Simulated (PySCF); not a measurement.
PySCF input for ZnCl, SMILES [Zn+][Cl], charge +1, PBE/def2-TZVPD. Coordinates come from a B3LYP-D3(BJ)/def2-TZVP optimisation. The multiplicity is an assumed one; other spin states were not compared.

```python
import numpy as np
from pyscf import gto, scf, dft, lo
from pyscf.data import radii
from pyscf.prop.polarizability import rks as pol

mol = gto.M(
    atom='''
    Zn    0.00000000    0.00000000   -0.74980754
    Cl    0.00000000    0.00000000    1.32318979
    ''',
    basis='def2-TZVPD',
    charge=1,
    spin=0,
    symmetry=True,
    symmetry_subgroup='C2v',
    max_memory=1600,
    verbose=4,
)
mf = dft.RKS(mol, xc='pbe').density_fit(auxbasis='def2-universal-jkfit')
mf.grids.level = 3
mf.conv_tol = 1e-10
mf.max_cycle = 100
mf.kernel()
mf.analyze()

# [left out here: the lines that compute and print the populations, bond orders and multipoles]
```

Program output:

```
[...]
Freeze 0 electrons in irreps []
    46 free electrons in irreps A1 A2 B1 B2
Set gradient conv threshold to 1e-05
Initial guess from minao.
tot grids = 39520
init E= -2238.87327060715
HOMO (A1) = -0.281442253372418  LUMO (A1) = -0.154853102228333  gap/eV = 3.44467
cycle= 1 E= -2238.58453091186  delta_E= 0.289  |g|= 1.49  |ddm|= 1.69
HOMO (B1) = -0.437115843417427  LUMO (B2) = -0.437115843417423  gap/eV = 0.00000

WARN: B1 HOMO -0.437115843417427 > system LUMO -0.437115843417423


WARN: B2 LUMO -0.437115843417423 < system HOMO -0.437115843417427

cycle= 2 E= -2236.03466963015  delta_E= 2.55  |g|= 3.99  |ddm|= 3.93
HOMO (B1) = -0.611326687731582  LUMO (A1) = -0.437087925263178  gap/eV = 4.74128
cycle= 3 E= -2238.74441789352  delta_E= -2.71  |g|= 0.709  |ddm|= 3.72
HOMO (B1) = -0.470119231962055  LUMO (A1) = -0.441445610080933  gap/eV = 0.78025
cycle= 4 E= -2238.74515509349  delta_E= -0.000737  |g|= 0.565  |ddm|= 1.39
HOMO (B2) = -0.508578813470933  LUMO (A1) = -0.444218129829338  gap/eV = 1.75134
cycle= 5 E= -2238.84448356067  delta_E= -0.0993  |g|= 0.0548  |ddm|= 0.785
HOMO (B2) = -0.507341565131552  LUMO (A1) = -0.446057375105518  gap/eV = 1.66763
cycle= 6 E= -2238.84499341566  delta_E= -0.00051  |g|= 0.0368  |ddm|= 0.093
HOMO (B1) = -0.506656504800352  LUMO (A1) = -0.44421688525361  gap/eV = 1.69907
cycle= 7 E= -2238.84539926704  delta_E= -0.000406  |g|= 0.0048  |ddm|= 0.0393
HOMO (B1) = -0.506951081397233  LUMO (A1) = -0.444366008855461  gap/eV = 1.70303
cycle= 8 E= -2238.84540163511  delta_E= -2.37e-06  |g|= 0.00107  |ddm|= 0.00353
HOMO (B2) = -0.506921550959378  LUMO (A1) = -0.444458711963449  gap/eV = 1.69970
cycle= 9 E= -2238.84540189503  delta_E= -2.6e-07  |g|= 8.03e-05  |ddm|= 0.00132
HOMO (B1) = -0.506936155463784  LUMO (A1) = -0.444467968751887  gap/eV = 1.69985
cycle= 10 E= -2238.84540189559  delta_E= -5.58e-10  |g|= 2.18e-05  |ddm|= 5.98e-05
HOMO (B1) = -0.506933021983015  LUMO (A1) = -0.444467152272441  gap/eV = 1.69978
cycle= 11 E= -2238.84540189571  delta_E= -1.2e-10  |g|= 6.73e-07  |ddm|= 2.35e-05
HOMO (B2) = -0.506933079180564  LUMO (A1) = -0.444467116850326  gap/eV = 1.69979
cycle= 12 E= -2238.84540189571  delta_E= 3.64e-12  |g|= 2.15e-07  |ddm|= 1.49e-06
HOMO (B1) = -0.50693301387915  LUMO (A1) = -0.444467134294065  gap/eV = 1.69978
Extra cycle  E= -2238.84540189571  delta_E= -2.73e-12  |g|= 6.96e-07  |ddm|= 1.22e-06
converged SCF energy = -2238.84540189571
**** SCF Summaries ****
Total Energy =                       -2238.845401895710893
Nuclear Repulsion Energy =             130.188482958248642
One-electron Energy =                -3363.448632505156638
Two-electron Energy =                  994.414747651196876
Two-electron Coulomb Energy =         1093.082922640317520
DFT Exchange-Correlation Energy =      -98.668174989120701
HOMO-LUMO gap [eV] =                     1.699783162468591
Wave-function symmetry = A1
occupancy for each irrep:     A1   A2   B1   B2
                              12    1    5    5
**** MO energy ****
MO #1 (A1 #1), energy= -346.046913107664 occ= 2
MO #2 (A1 #2), energy= -100.896590027962 occ= 2
MO #3 (A1 #3), energy= -41.9940414992191 occ= 2
MO #4 (B1 #1), energy= -37.0621282780172 occ= 2
MO #5 (B2 #1), energy= -37.0621282778356 occ= 2
MO #6 (A1 #4), energy= -37.0611161076518 occ= 2
MO #7 (A1 #5), energy= -9.40835068230239 occ= 2
MO #8 (A1 #6), energy= -7.23251126603877 occ= 2
MO #9 (B2 #2), energy= -7.22144726293997 occ= 2
MO #10 (B1 #2), energy= -7.22144726225449 occ= 2
MO #11 (A1 #7), energy= -4.96088710471942 occ= 2
MO #12 (A1 #8), energy= -3.39363241984211 occ= 2
MO #13 (B1 #3), energy= -3.39334234150312 occ= 2
MO #14 (B2 #3), energy= -3.39334234125753 occ= 2
MO #15 (A1 #9), energy= -0.970411577759666 occ= 2
MO #16 (A1 #10), energy= -0.755221249815358 occ= 2
MO #17 (B1 #4), energy= -0.753547186178064 occ= 2
MO #18 (B2 #4), energy= -0.7535471860512 occ= 2
MO #19 (A2 #1), energy= -0.749692936202267 occ= 2
MO #20 (A1 #11), energy= -0.749692618994204 occ= 2
MO #21 (A1 #12), energy= -0.586684366039417 occ= 2
MO #22 (B2 #5), energy= -0.506933015117355 occ= 2
MO #23 (B1 #5), energy= -0.50693301387915 occ= 2
MO #24 (A1 #13), energy= -0.444467134294065 occ= 0
MO #25 (B1 #6), energy= -0.272817608665354 occ= 0
MO #26 (B2 #6), energy= -0.272817608857125 occ= 0
MO #27 (A1 #14), energy= -0.178346773986316 occ= 0
MO #28 (A1 #15), energy= -0.110751731459928 occ= 0
MO #29 (B1 #7), energy= -0.0889346640187085 occ= 0
MO #30 (B2 #7), energy= -0.0889346642010089 occ= 0
MO #31 (A1 #16), energy= -0.0781739449013942 occ= 0
MO #32 (A1 #17), energy= -0.0686302374590028 occ= 0
MO #33 (B1 #8), energy= -0.0579814147252016 occ= 0
MO #34 (B2 #8), energy= -0.0579814149443862 occ= 0
MO #35 (A1 #18), energy= -0.052529830899973 occ= 0
MO #36 (A2 #2), energy= -0.0525298078906571 occ= 0
MO #37 (B1 #9), energy= -0.0111957768415483 occ= 0
MO #38 (B2 #9), energy= -0.0111957772052573 occ= 0
MO #39 (A1 #19), energy= 0.015385283157002 occ= 0
MO #40 (A1 #20), energy= 0.0546781572444446 occ= 0
MO #41 (B1 #10), energy= 0.0582304118567762 occ= 0
MO #42 (B2 #10), energy= 0.0582304117360923 occ= 0
MO #43 (A2 #3), energy= 0.0597548695609199 occ= 0
MO #44 (A1 #21), energy= 0.0597548728344023 occ= 0
MO #45 (A1 #22), energy= 0.148042271888801 occ= 0
MO #46 (B1 #11), energy= 0.170624639459342 occ= 0
MO #47 (B2 #11), energy= 0.170624639157701 occ= 0
MO #48 (A1 #23), energy= 0.20353969502678 occ= 0
MO #49 (B1 #12), energy= 0.332494852190814 occ= 0
MO #50 (B2 #12), energy= 0.332494851534174 occ= 0
MO #51 (B1 #13), energy= 0.339339753299281 occ= 0
MO #52 (B2 #13), energy= 0.339339752644991 occ= 0
MO #53 (A1 #24), energy= 0.343420917243828 occ= 0
MO #54 (A2 #4), energy= 0.343482817767027 occ= 0
MO #55 (A1 #25), energy= 0.343482869302884 occ= 0
MO #56 (A1 #26), energy= 0.53673154247441 occ= 0
MO #57 (A1 #27), energy= 0.758354338643741 occ= 0
MO #58 (A2 #5), energy= 0.856831401976294 occ= 0
MO #59 (A1 #28), energy= 0.856831864773874 occ= 0
MO #60 (B1 #14), energy= 0.893680653354634 occ= 0
MO #61 (B2 #14), energy= 0.893680653198519 occ= 0
MO #62 (A1 #29), energy= 1.06384752655915 occ= 0
MO #63 (A1 #30), energy= 1.60527289625657 occ= 0
MO #64 (A2 #6), energy= 1.60527792357282 occ= 0
MO #65 (B2 #15), energy= 1.63878368329987 occ= 0
MO #66 (B1 #15), energy= 1.63878368415925 occ= 0
MO #67 (A1 #31), energy= 1.68564305792844 occ= 0
MO #68 (A1 #32), energy= 1.77301915475702 occ= 0
MO #69 (A2 #7), energy= 1.77301930246807 occ= 0
MO #70 (B1 #16), energy= 1.78567165868948 occ= 0
MO #71 (B2 #16), energy= 1.78567165868952 occ= 0
MO #72 (A1 #33), energy= 1.81402606099827 occ= 0
MO #73 (B2 #17), energy= 1.87078365542899 occ= 0
MO #74 (B1 #17), energy= 1.87078365631102 occ= 0
MO #75 (B1 #18), energy= 1.97102338921742 occ= 0
MO #76 (B2 #18), energy= 1.97102338920054 occ= 0
MO #77 (B2 #19), energy= 2.03661724874727 occ= 0
MO #78 (B1 #19), energy= 2.03661724983323 occ= 0
MO #79 (A1 #34), energy= 2.08038302607265 occ= 0
MO #80 (A1 #35), energy= 2.49639643849386 occ= 0
MO #81 (A1 #36), energy= 3.39393410630448 occ= 0
MO #82 (A1 #37), energy= 4.32028877660879 occ= 0
MO #83 (A2 #8), energy= 4.32028987707545 occ= 0
MO #84 (B1 #20), energy= 4.40392381027744 occ= 0
MO #85 (B2 #20), energy= 4.40392381034733 occ= 0
MO #86 (A1 #38), energy= 4.52443398440626 occ= 0
MO #87 (A1 #39), energy= 6.03075418598443 occ= 0
MO #88 (A2 #9), energy= 6.03075941966113 occ= 0
MO #89 (B1 #21), energy= 6.03109992409193 occ= 0
MO #90 (B2 #21), energy= 6.03109992409182 occ= 0
MO #91 (B1 #22), energy= 6.03774615210564 occ= 0
MO #92 (B2 #22), energy= 6.03774615222911 occ= 0
MO #93 (A1 #40), energy= 6.10231815459557 occ= 0
MO #94 (B2 #23), energy= 10.355765214685 occ= 0
MO #95 (B1 #23), energy= 10.3557652157969 occ= 0
MO #96 (A1 #41), energy= 10.4822823230739 occ= 0
MO #97 (A1 #42), energy= 24.4295537188755 occ= 0
 ** Mulliken pop on meta-lowdin orthogonal AOs  **
 ** Mulliken pop  **
pop of  0 Zn 1s           1.99998
pop of  0 Zn 2s           1.99970
pop of  0 Zn 3s           1.99920
pop of  0 Zn 4s           0.61394
pop of  0 Zn 5s           0.02194
pop of  0 Zn 6s           0.00134
pop of  0 Zn 2px          1.99996
pop of  0 Zn 2py          1.99996
pop of  0 Zn 2pz          1.99996
pop of  0 Zn 3px          1.99995
pop of  0 Zn 3py          1.99995
pop of  0 Zn 3pz          1.99990
pop of  0 Zn 4px          0.01883
pop of  0 Zn 4py          0.01883
pop of  0 Zn 4pz          0.00486
pop of  0 Zn 5px          0.00579
pop of  0 Zn 5py          0.00579
pop of  0 Zn 5pz          0.00261
pop of  0 Zn 6px          0.00103
pop of  0 Zn 6py          0.00103
pop of  0 Zn 6pz          0.00011
pop of  0 Zn 7px          0.00023
pop of  0 Zn 7py          0.00023
pop of  0 Zn 7pz          0.00016
pop of  0 Zn 3dxy         1.99892
pop of  0 Zn 3dyz         1.99757
pop of  0 Zn 3dz^2        1.97823
pop of  0 Zn 3dxz         1.99757
pop of  0 Zn 3dx2-y2      1.99892
pop of  0 Zn 4dxy         0.00015
pop of  0 Zn 4dyz         0.00105
pop of  0 Zn 4dz^2        0.00060
pop of  0 Zn 4dxz         0.00105
pop of  0 Zn 4dx2-y2      0.00015
pop of  0 Zn 5dxy         0.00081
pop of  0 Zn 5dyz         0.00105
pop of  0 Zn 5dz^2        0.00089
pop of  0 Zn 5dxz         0.00105
pop of  0 Zn 5dx2-y2      0.00081
pop of  0 Zn 6dxy         0.00005
pop of  0 Zn 6dyz         0.00033
pop of  0 Zn 6dz^2        0.00029
pop of  0 Zn 6dxz         0.00033
pop of  0 Zn 6dx2-y2      0.00005
pop of  0 Zn 4f-3         0.00000
pop of  0 Zn 4f-2         0.00001
pop of  0 Zn 4f-1         0.00002
pop of  0 Zn 4f+0         0.00002
pop of  0 Zn 4f+1         0.00002
pop of  0 Zn 4f+2         0.00001
pop of  0 Zn 4f+3         0.00000
pop of  1 Cl 1s           1.99999
pop of  1 Cl 2s           1.99963
pop of  1 Cl 3s           1.96184
pop of  1 Cl 4s           0.00022
pop of  1 Cl 5s           0.00071
pop of  1 Cl 6s           0.00047
pop of  1 Cl 2px          1.99990
pop of  1 Cl 2py          1.99990
pop of  1 Cl 2pz          1.99985
pop of  1 Cl 3px          1.96089
pop of  1 Cl 3py          1.96089
pop of  1 Cl 3pz          1.39113
pop of  1 Cl 4px          0.00016
pop of  1 Cl 4py          0.00016
pop of  1 Cl 4pz          0.00320
pop of  1 Cl 5px          0.00007
pop of  1 Cl 5py          0.00007
pop of  1 Cl 5pz          0.00137
pop of  1 Cl 6px          0.00008
pop of  1 Cl 6py          0.00008
pop of  1 Cl 6pz          0.00097
pop of  1 Cl 7px          0.00001
pop of  1 Cl 7py          0.00001
pop of  1 Cl 7pz          0.00032
pop of  1 Cl 3dxy         0.00004
pop of  1 Cl 3dyz         0.00751
pop of  1 Cl 3dz^2        0.01349
pop of  1 Cl 3dxz         0.00751
pop of  1 Cl 3dx2-y2      0.00004
pop of  1 Cl 4dxy         0.00001
pop of  1 Cl 4dyz         0.00353
pop of  1 Cl 4dz^2        0.00195
pop of  1 Cl 4dxz         0.00353
pop of  1 Cl 4dx2-y2      0.00001
pop of  1 Cl 5dxy         0.00001
pop of  1 Cl 5dyz         0.00154
pop of  1 Cl 5dz^2        0.00010
pop of  1 Cl 5dxz         0.00154
pop of  1 Cl 5dx2-y2      0.00001
pop of  1 Cl 4f-3         0.00000
pop of  1 Cl 4f-2         0.00001
pop of  1 Cl 4f-1         0.00051
pop of  1 Cl 4f+0         0.00104
pop of  1 Cl 4f+1         0.00051
pop of  1 Cl 4f+2         0.00001
pop of  1 Cl 4f+3         0.00000
 [note: PySCF takes these on meta-Lowdin orbitals]
 ** Mulliken atomic charges  **
charge of    0Zn =      1.32480
charge of    1Cl =     -0.32480

WARN: System has nonzero charge 1; the dipole moment is origin-dependent.
Location of origin: [0. 0. 0.]

Dipole moment(X, Y, Z, Debye):  0.00000,  0.00000, -4.78451
Mulliken charges [0.7952 0.2048] spin [0. 0.]
lowdin charges [0.8792 0.1208] spin [0. 0.]
meta_lowdin charges [ 1.3248 -0.3248] spin [0. 0.]
IAO charges [ 1.4022 -0.4022] spin [0. 0.]
bond order Zn1-Cl2: Mayer 1.445, Wiberg (Lowdin) 1.983
dipole / D [ 0.      0.     -4.7845] traceless quadrupole (Buckingham) / D A [[-4.4543  0.      0.    ]
 [ 0.     -4.4543  0.    ]
 [ 0.      0.      8.9086]]
ESP charges [ 1.1573 -0.1573]
Isotropic polarizability 31.2300085576
Polarizability anisotropy 21.9602006838
```

Self-consistency was reached.

Cost: very roughly 10 core-seconds.
